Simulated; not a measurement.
BClHN3: where a starting geometry ends

The starting geometry of this gas-phase singlet was optimised with GFN2-xTB.

```yaml
atoms:
  - { symbol: B, position_ang: [-0.5467, -0.3213, -0.5137] }
  - { symbol: Cl, position_ang: [-1.6340, 1.2321, -0.9186] }
  - { symbol: N, position_ang: [0.5729, -0.1308, 0.6436] }
  - { symbol: N, position_ang: [0.8988, -0.1719, -0.6039] }
  - { symbol: N, position_ang: [-0.5809, -0.6531, 0.9051] }
  - { symbol: H, position_ang: [-2.4035, 1.1975, 0.1099] }
```

**Question.** Where would you expect an optimisation with B3LYP-D3(BJ)/def2-SVP to take it?

**Answer.** It loosens into BN3 + ClH, which stay close as a complex. Distances that change by over a tenth: B1–N5 (1.46 → 1.28 Å). Contacts that open: B1–Cl2 (1.94 → 3.42 Å), N3–N5 (1.29 → 2.79 Å).

The energy falls by 1.76 eV over 36 steps:

| step | E − E(last) (eV) |
| --- | --- |
| 1 | 1.761 |
| 5 | 1.321 |
| 9 | 1.280 |
| 13 | 1.026 |
| 17 | 0.541 |
| 20 | 0.122 |
| 24 | 0.024 |
| 28 | 0.001 |
| 32 | 0.000 |
| 36 | 0.000 |

Final geometry (Å):

```xyz
6

B    -0.1698   -0.5184    0.2763
Cl   -2.2714    1.9427   -0.8237
N     1.2322    0.1676    0.3835
N     1.0983   -0.3994   -0.6326
N    -1.3591   -0.8377    0.6095
H    -2.2236    0.7978   -0.1905
```

The end wasn't checked by frequencies. Run with an electronic-structure code, 44 s on 1 thread of Intel(R) Xeon(R) 6975P-C (Granite Rapids) (shared host).
